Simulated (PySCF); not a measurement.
## Trend along the sixth-period p block: MGa molecules

CCSD(T) with double-zeta basis sets in PySCF, for the lowest determinant that a PBE0 search found; no spin–orbit coupling. De refers to high-spin ground-configuration atoms.

```csv
M,basis,"reference, frozen orbitals",state (unpaired electrons),Re (Å),ωe (cm⁻¹),De (eV)
Tl,def2-SVP,"UHF, 13","triplet (σ ↑, π ↑)",2.924,127,1.09
Pb,def2-SVP,"UHF, 13","quartet (σ ↑, π ↑↑)",2.745,165,1.79
Bi,cc-pVDZ-PP,"UHF, 8",triplet (π ↑↑),2.890,152,1.24
At,def2-SVP,"RHF, 13",singlet (closed shell),2.688,197,3.27
```

The shortest bond is that of GaAt (2.688 Å), the longest that of TlGa (2.924 Å).

The rows differ in basis set, which adds steps of its own.

The state changes along the series, so neighbouring rows are not always alike in their bonding.

Correlated steps freeze the inner cores (8 to 13 orbitals); shallow outer-core shells are correlated. Correlated levels converge slowly with the basis: in double zeta they bind strong bonds too weakly, by up to about 1 eV, and carry superposition errors of some tenths. Spin–orbit coupling is left out, which matters for elements this heavy, above all for dissociation energies. Where the molecule has an RHF reference, its open-shell atoms are computed with UHF. States were picked by a PBE0 search and need not be the measured ground states.
